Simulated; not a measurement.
Consider the formal exchange of groups at a B–C bond: `NBC1BC1` + `FC(F)Br` → `NBC(F)F` + `BrC1BC1`.

Isolated molecules relaxed with PBE0-D4/def2-TZVP; ΔE leaves out vibrations. CBS: MP2 limit from def2 TZ/QZ plus the TZ coupled-cluster correction, frozen cores. DFT in def2-TZVPP. For Br outer-core shells are correlated without core-valence functions, which leaves a few kJ/mol of doubt a bond. Scalar relativity is left out up to krypton. Each species was taken in one conformer, which may not be the lowest.

| level | ΔE (eV) |
| --- | --- |
| PBE-D4 | 0.39 |
| r2SCAN | 0.41 |
| PBE0 | 0.37 |
| SCS-MP2/def2-TZVPP | 0.30 |

(1) What does CCSD(T)/CBS give? (An estimate is asked.)

Largest T1 diagnostic among the species: 0.013.

Answers

(1) Computed: +0.31 eV. The listed levels differ from it by 0.08, 0.10, 0.06, -0.01 eV.

In def2-TZVPP, CCSD(T) changes the Hartree–Fock value by +0.06 eV (the triples alone add +0.02 eV) and MP2 changes it by +0.10 eV.

CCSD(T)/CBS has its own doubt, a few kJ/mol and more with outer-core shells, so smaller differences from it don't rank the levels.

Wall times of runs on species here (5 to 12 atoms): PBE-D4/def2-TZVPP single point (4 runs), 1.1 to 3.4 s each; PBE0-D4/def2-TZVP vibrational analysis (3 runs), 22 s to 2.5 min each. They ran on 2 to 4 threads of Arm Neoverse V1 or Arm Neoverse V2. The hosts were shared with other jobs. The program was a development build.
